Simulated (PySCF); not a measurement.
This PySCF input asks for the NMR shieldings of `CC#[N+][GaH2-][N](C)CC`, C5H13GaN2; the geometry comes from GFN2-xTB.

```python
import basis_set_exchange as bse
import numpy as np
from pyscf import gto, dft
from pyscf.prop import nmr

atoms = """
C     3.229335   -0.757649   -1.107697
C     2.464390   -0.210586   -0.034678
N     1.849189    0.222718    0.836066
Ga    0.069186    0.977139    1.584459
N    -1.029660    0.692391    0.124375
C    -1.127537    1.713473   -0.897781
C    -1.782322   -0.493263   -0.221013
C    -1.710635   -1.516719    0.898659
H     4.013976   -1.403629   -0.712926
H     3.682760    0.051576   -1.679945
H     2.576020   -1.337666   -1.760469
H     0.517599    2.445951    1.664749
H    -0.019013    0.105565    2.840115
H    -2.170709    2.017330   -1.060863
H    -0.730046    1.364982   -1.863421
H    -0.553532    2.589358   -0.581528
H    -1.392164   -0.935293   -1.156585
H    -2.836176   -0.229229   -0.409770
H    -2.253764   -2.421562    0.634349
H    -0.665451   -1.768108    1.097640
H    -2.140368   -1.089835    1.805794
"""
names = dict.fromkeys(["C", "N", "Ga", "H"], "pcSseg-1")
basis = {el: gto.basis.parse(bse.get_basis(n, elements=[el], fmt="nwchem")) for el, n in names.items()}
mol = gto.M(atom=atoms, basis=basis, charge=0, verbose=0)
mf = dft.RKS(mol, xc="PBE0")
mf.grids.level = 2
mf.grids.alignment = dft.numint.BLKSIZE   # the property module wants whole blocks of grid points
mf.conv_tol = 1e-9
mf.kernel()

calc = nmr.RKS(mf)   # GIAO
C = mf.mo_coeff
Co = C[:, mf.mo_occ > 0]
resp = mf.gen_response(singlet=True, hermi=2)
def vind(x):   # induced exchange potential for any number of trial vectors
    d = np.einsum("pi,xij,qj->xpq", C, 2 * x.reshape(-1, C.shape[1], Co.shape[1]), Co, optimize=True)
    return np.einsum("xpq,pi,qj->xij", resp(d - d.transpose(0, 2, 1)), C, Co, optimize=True).ravel()
mo1, _ = nmr.rhf.solve_mo1(calc, with_cphf=vind)
sigma = calc.kernel(mo1)
for i, s in enumerate(sigma):   # ppm
    w = np.linalg.eigvalsh((s + s.T) / 2)
    print("%2d %-2s iso %8.1f  s11 %8.1f  s22 %8.1f  s33 %8.1f" % (i, mol.atom_pure_symbol(i), w.mean(), *w))
```

Question: What does it print?

Answer: 
```
 0 C  iso    185.8  s11    177.5  s22    178.5  s33    201.4
 1 C  iso     53.8  s11    -48.5  s22    -46.7  s33    256.6
 2 N  iso      9.9  s11   -149.5  s22   -147.6  s33    327.0
 3 Ga iso   1486.2  s11   1362.5  s22   1510.0  s33   1586.1
 4 N  iso    196.8  s11    169.8  s22    195.7  s33    225.1
 5 C  iso    139.2  s11    116.5  s22    117.3  s33    183.9
 6 C  iso    131.9  s11    113.3  s22    116.5  s33    165.9
 7 C  iso    163.1  s11    151.3  s22    163.5  s33    174.4
 8 H  iso     29.4  s11     24.5  s22     26.9  s33     37.0
 9 H  iso     29.4  s11     24.6  s22     27.3  s33     36.4
10 H  iso     29.3  s11     23.9  s22     28.5  s33     35.5
11 H  iso     27.8  s11     21.8  s22     23.1  s33     38.6
12 H  iso     27.6  s11     21.6  s22     23.0  s33     38.1
13 H  iso     28.8  s11     24.0  s22     26.1  s33     36.2
14 H  iso     29.0  s11     24.2  s22     27.3  s33     35.5
15 H  iso     28.1  s11     23.2  s22     27.2  s33     33.8
16 H  iso     28.8  s11     25.3  s22     26.8  s33     34.4
17 H  iso     28.8  s11     24.7  s22     26.6  s33     34.9
18 H  iso     30.3  s11     26.1  s22     27.4  s33     37.4
19 H  iso     30.2  s11     25.8  s22     30.9  s33     34.0
20 H  iso     30.0  s11     25.9  s22     29.1  s33     35.0
```

These numbers come from an equivalent density-fitted implementation of the same equations, which agrees with the script to about 0.01 ppm for H and up to a few tenths of a ppm for heavy atoms, so last digits may differ.

Relativistic effects, spin–orbit coupling among them, are left out; they matter for Ga and for the light atoms bonded to it.

Size and cost of the density-fitted run: 225 basis functions, 2.1 min wall time on 1 thread of an Arm Neoverse N1, shared host; peak memory 1 GiB.
